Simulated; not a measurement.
Ideal-gas functions of `[NH2][Al]([OH])[Br]` at 298.15 K and 1 bar, from a frequency run at PBE0-D4/def2-TZVP.

Molar mass 139.92 g/mol, point group Cs (symmetry number 1), electronic degeneracy 1, moments of inertia 80.76, 264.682, 345.441 u Å². Harmonic wavenumbers (cm⁻¹, unscaled): 153, 193, 237, 252, 352, 376, 390, 587, 671, 814, 929, 1564, 3617, 3709, 3972.

Use S(trans) = R[1.5 ln M + 2.5 ln T − 1.1517]; rotational temperatures θ = 24.2544 K / I; S(rot) = R[ln(√π/σ · √(T³/θAθBθC)) + 1.5]; for each mode x = 1.438777 ν̃/T, S = R[x/(eˣ − 1) − ln(1 − e⁻ˣ)] and H = RT x/(eˣ − 1); 1 cm⁻¹ = 0.0119627 kJ/mol; R = 8.31446 J/(mol·K).

By hand: the entropy, in J/(mol·K).

Translation 170.5. Rotation: θ = 0.3003, 0.0916, 0.0702 K, giving 114.3. Vibration, mode by mode: 11.02, 9.20, 7.64, 7.18, 4.84, 4.42, 4.18, 1.98, 1.43, 0.82, 0.52, 0.04, 0.00, 0.00, 0.00, in all 53.3. Electronic 0.0. Sum 338.1 J/(mol·K).

By hand: H − E and G − E in kJ/mol, counted from the electronic energy.

Zero-point energy ½ × 17816 × 0.0119627 = 106.6; thermal vibration 9.5; translation, rotation and pV give 4 RT = 9.9. H − E = 126.0 kJ/mol, and G − E = 126.0 − 298.15 × 338.1/1000 = 25.2 kJ/mol.

Vibration gives 16 % of the entropy. The sum counts one conformer and one mirror image; others add a mixing term.

Wall-clock times of runs on this molecule (7 atoms): PBE0-D4/def2-TZVP relaxation, 23 s; PBE0-D4/def2-TZVP vibrational analysis, 1.7 min. They ran on 2 threads (processor not recorded). The program was a development build.
